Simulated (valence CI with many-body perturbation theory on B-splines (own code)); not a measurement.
**E1 line list for Cm83+**

Method: relativistic CI+MBPT: three valence electrons over a frozen Dirac-Fock core [Ne], a basis of 11 s, 11 p, 10 d, 8 f, 5 g, 2 h functions for each j, with the one-electron correlation potential Σ1 (screened to all orders), the two-electron term Σ2, the three-electron term Σ3, Breit, model QED; selected single and double excitations, second order for the rest, scaled by the run's own slope (own B-spline code, finite nucleus).

No measured spectrum was set against this ion. As an estimate, large intervals hold to a few tenths of a per cent, small ones and those within an open d or f shell to about a per cent.

Lines 1 to 50 of 585 in falling wavelength, among levels below 51744 × 10³ cm⁻¹, chosen from the strongest by gf and those to the six lowest levels. Wavelengths and rates use the calculated energies. Electric multipoles are in the length gauge with retardation, E1 and E2 with the static RPA response of the core. Weak lines are less certain than strong ones. Lines between different terms over intervals too small for the method are left out, as are lines whose strength nearly cancels. The highest levels of a list are the least certain.

Levels are named by their leading jj configuration (3d3/2^4 stands for four electrons in 3d with j = 3/2), which in mixed levels can hold well under half, so a name can repeat and another be missing. Letters in brackets count levels of one name in rising energy.

| λ vac (nm) | Upper | Lower | A (s⁻¹) | S (a.u.) |
| --- | --- | --- | --- | --- |
| 11.61 | (3s 3p1/2 4p1/2) J=3/2 | (3s 3p1/2 4s) J=3/2 | 1.30e+10 | 4.02e-02 |
| 10.75 | (3s^2 4p1/2) J=1/2 | (3s^2 4s) J=1/2 | 2.78e+10 | 3.40e-02 |
| 9.473 | (3s 3p1/2 4p1/2) J=1/2 [b] | (3s 3p1/2 4s) J=3/2 | 3.61e+10 | 3.03e-02 |
| 5.733 | (3s 3p1/2 3p3/2) J=3/2 [a] | (3s^2 3p3/2) J=3/2 | 3.73e+09 | 1.39e-03 |
| 5.562 | (3p1/2 3d3/2 3d5/2) J=9/2 | (3s 3d3/2 3d5/2) J=7/2 [b] | 2.31e+10 | 1.96e-02 |
| 5.173 | (3p1/2 3d3/2 3d5/2) J=7/2 [a] | (3s 3d3/2 3d5/2) J=5/2 [a] | 2.66e+10 | 1.45e-02 |
| 5.137 | (3s 3p1/2 3d3/2) J=3/2 [a] | (3s 3p1/2 3p3/2) J=3/2 [b] | 9.82e+08 | 2.63e-04 |
| 5.107 | (3s 3p1/2 3p3/2) J=5/2 | (3s^2 3p3/2) J=3/2 | 3.18e+10 | 1.26e-02 |
| 5.088 | (3s 3p1/2 3d5/2) J=7/2 | (3s^2 3d5/2) J=5/2 | 4.71e+10 | 2.45e-02 |
| 4.991 | (3p1/2 3d5/2^2) J=9/2 | (3s 3d5/2^2) J=7/2 | 6.49e+10 | 3.98e-02 |
| 4.931 | (3p1/2 3d3/2 3d5/2) J=9/2 | (3s 3d3/2 3d5/2) J=7/2 [a] | 2.77e+10 | 1.64e-02 |
| 4.890 | (3p1/2 3d5/2^2) J=5/2 | (3s 3d5/2^2) J=3/2 | 5.49e+10 | 1.90e-02 |
| 4.766 | (3p1/2 3p3/2 3d3/2) J=7/2 | (3s 3p3/2 3d3/2) J=7/2 | 3.53e+10 | 1.51e-02 |
| 4.764 | (3p1/2 3p3/2 3d5/2) J=5/2 [a] | (3s 3p3/2 3d5/2) J=3/2 [a] | 4.67e+10 | 1.49e-02 |
| 4.735 | (3s 3p1/2^2) J=1/2 | (3s^2 3p1/2) J=1/2 | 8.27e+10 | 8.66e-03 |
| 4.704 | (3s 3p1/2 3d3/2) J=3/2 [a] | (3s 3p1/2 3p3/2) J=5/2 | 7.31e+09 | 1.50e-03 |
| 4.679 | (3s 3p1/2 3p3/2) J=3/2 [b] | (3s^2 3p3/2) J=3/2 | 5.26e+10 | 1.06e-02 |
| 4.626 | (3p1/2^2 3p3/2) J=3/2 | (3s 3p1/2 3p3/2) J=3/2 [b] | 7.29e+10 | 1.42e-02 |
| 4.620 | (3p1/2 3d5/2^2) J=3/2 | (3s 3d5/2^2) J=5/2 | 8.39e+10 | 1.63e-02 |
| 4.584 | (3s 3p1/2 3d3/2) J=5/2 | (3s 3p1/2 3p3/2) J=3/2 [b] | 2.25e+10 | 6.42e-03 |
| 4.584 | (3p1/2^2 3d5/2) J=5/2 | (3s 3p1/2 3d5/2) J=3/2 | 6.57e+10 | 1.87e-02 |
| 4.543 | (3p1/2 3d5/2^2) J=5/2 | (3s 3d5/2^2) J=5/2 | 6.04e+10 | 1.68e-02 |
| 4.536 | (3s 3p3/2 3d3/2) J=5/2 [a] | (3s 3p3/2^2) J=5/2 | 4.63e+10 | 1.28e-02 |
| 4.535 | (3p1/2 3d5/2^2) J=7/2 | (3s 3d5/2^2) J=9/2 | 8.26e+10 | 3.04e-02 |
| 4.525 | (3p1/2 3p3/2 3d5/2) J=3/2 [a] | (3s 3p3/2 3d5/2) J=5/2 [a] | 8.01e+10 | 1.47e-02 |
| 4.513 | (3p1/2^2 3d5/2) J=5/2 | (3s 3p1/2 3d5/2) J=5/2 [b] | 6.75e+10 | 1.84e-02 |
| 4.494 | (3p1/2 3d3/2 3d5/2) J=7/2 [b] | (3s 3d3/2 3d5/2) J=9/2 | 7.72e+10 | 2.77e-02 |
| 4.476 | (3p1/2 3p3/2 3d3/2) J=5/2 [a] | (3s 3p3/2 3d3/2) J=5/2 [a] | 5.92e+10 | 1.57e-02 |
| 4.446 | (3p1/2 3p3/2 3d5/2) J=7/2 [b] | (3s 3p3/2 3d5/2) J=7/2 [a] | 3.99e+10 | 1.38e-02 |
| 4.404 | (3p1/2 3d5/2^2) J=9/2 | (3s 3d5/2^2) J=9/2 | 5.34e+10 | 2.25e-02 |
| 4.382 | (3p1/2^2 4s) J=1/2 | (3s 3p1/2 4s) J=3/2 | 1.57e+11 | 1.31e-02 |
| 4.347 | (3s 3p1/2 3p3/2) J=1/2 | (3s^2 3p3/2) J=3/2 | 6.27e+10 | 5.09e-03 |
| 4.322 | (3p1/2 3p3/2 3d5/2) J=5/2 [b] | (3s 3p3/2 3d5/2) J=7/2 [a] | 6.78e+10 | 1.62e-02 |
| 4.316 | (3p1/2^2 3d3/2) J=3/2 | (3s 3p1/2 3d3/2) J=5/2 | 1.38e+11 | 2.19e-02 |
| 4.316 | (3p1/2 3p3/2^2) J=3/2 | (3s 3p3/2^2) J=5/2 | 1.04e+11 | 1.65e-02 |
| 4.293 | (3p1/2^2 3d5/2) J=5/2 | (3s 3p1/2 3d5/2) J=7/2 | 1.26e+11 | 2.96e-02 |
| 4.289 | (3p1/2 3p3/2 3d5/2) J=7/2 [a] | (3s 3p3/2 3d5/2) J=9/2 | 9.67e+10 | 3.01e-02 |
| 4.280 | (3p1/2^2 3d3/2) J=3/2 | (3p1/2^2 3p3/2) J=3/2 | 9.11e+10 | 1.41e-02 |
| 4.274 | (3s 3p1/2 3d3/2) J=3/2 [a] | (3s 3p1/2 3p3/2) J=3/2 [a] | 2.14e+10 | 3.30e-03 |
| 4.272 | (3p1/2^2 3p3/2) J=3/2 | (3s 3p1/2 3p3/2) J=5/2 | 1.15e+11 | 1.77e-02 |
| 4.269 | (3p1/2 3p3/2 3d3/2) J=5/2 [b] | (3s 3p3/2 3d3/2) J=7/2 | 1.03e+11 | 2.38e-02 |
| 4.236 | (3s 3p1/2 3d3/2) J=5/2 | (3s 3p1/2 3p3/2) J=5/2 | 1.74e+10 | 3.92e-03 |
| 4.192 | (3p1/2 3p3/2 3d5/2) J=9/2 | (3s 3p3/2 3d5/2) J=9/2 | 6.78e+10 | 2.46e-02 |
| 4.020 | (3p1/2 3d3/2 3d5/2) J=9/2 | (3p1/2 3p3/2 3d5/2) J=9/2 | 5.47e+10 | 1.75e-02 |
| 3.995 | (3s 3p1/2 3d3/2) J=1/2 | (3s 3p1/2 3p3/2) J=3/2 [b] | 4.79e+09 | 3.01e-04 |
| 3.915 | (3p1/2^2 3p3/2) J=3/2 | (3s 3p1/2 3p3/2) J=3/2 [a] | 1.59e+10 | 1.88e-03 |
| 3.777 | (3s 3p1/2 3d3/2) J=3/2 [b] | (3s 3p1/2 3p3/2) J=3/2 [b] | 2.69e+09 | 2.86e-04 |
| 3.712 | (3s^2 3d3/2) J=3/2 | (3s^2 3p3/2) J=3/2 | 1.43e+08 | 1.45e-05 |
| 3.537 | (3s 3p1/2 3d3/2) J=3/2 [b] | (3s 3p1/2 3p3/2) J=5/2 | 2.28e+10 | 1.99e-03 |
| 3.453 | (3s 3p1/2 3d3/2) J=1/2 | (3s 3p1/2 3p3/2) J=3/2 [a] | 1.06e+10 | 4.29e-04 |

The calculation behind this took 1.7 min (wall time) on one thread of Arm Neoverse N1. The host was shared with other jobs.
